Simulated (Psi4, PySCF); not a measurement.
The PySCF input:
```python
from pyscf import gto, scf, cc

mol = gto.M(
    atom='''
C     2.08290251   -0.15773836    0.01506926
N     0.71310419    0.16101625   -0.05748051
C     0.15602674    1.20233856   -0.82941083
C    -1.35453176    0.98002381   -0.83561479
C    -1.60167369   -0.11405323    0.19573197
C    -0.25587254   -0.68109197    0.53584027
O     0.04927917   -1.63159654    1.18746586
H     2.70299919    0.73037302   -0.11236168
H     2.37245598   -0.87291823   -0.77098774
H     2.27762806   -0.66757728    0.96513872
H     0.59395564    1.24007247   -1.83703516
H     0.41594103    2.17568508   -0.37720793
H    -1.90850096    1.89099173   -0.60556424
H    -1.68257862    0.66808200   -1.83045620
H    -2.03019542    0.27501777    1.12557977
H    -2.28877504   -0.89094107   -0.14416402
''',
    basis='sto-3g',
    charge=1,
    spin=1,
    verbose=4,
)

mf = scf.UHF(mol)
mf.kernel()

mycc = cc.CCSD(mf, frozen=7)
mycc.kernel()
et = mycc.ccsd_t()
print('E(CCSD(T)) = %.10f' % (mycc.e_tot + et))
```

**Question.** Write the same job for Psi4.

**Answer.** Several could match; the one computed here: 
```
memory 2 GB

molecule mol {
1 2
C     2.082903   -0.157738    0.015069
N     0.713104    0.161016   -0.057481
C     0.156027    1.202339   -0.829411
C    -1.354532    0.980024   -0.835615
C    -1.601674   -0.114053    0.195732
C    -0.255873   -0.681092    0.535840
O     0.049279   -1.631597    1.187466
H     2.702999    0.730373   -0.112362
H     2.372456   -0.872918   -0.770988
H     2.277628   -0.667577    0.965139
H     0.593956    1.240072   -1.837035
H     0.415941    2.175685   -0.377208
H    -1.908501    1.890992   -0.605564
H    -1.682579    0.668082   -1.830456
H    -2.030195    0.275018    1.125580
H    -2.288775   -0.890941   -0.144164
}

set {
  basis sto-3g
  reference uhf
  freeze_core true
  mp2_type conv
  scf_type pk
  puream true
  d_convergence 1e-8
}

energy('ccsd(t)')
print_variables()
```

Both were run: PySCF gave -320.120821 Eh and Psi4 -320.120821 Eh, 0.000 mEh apart.
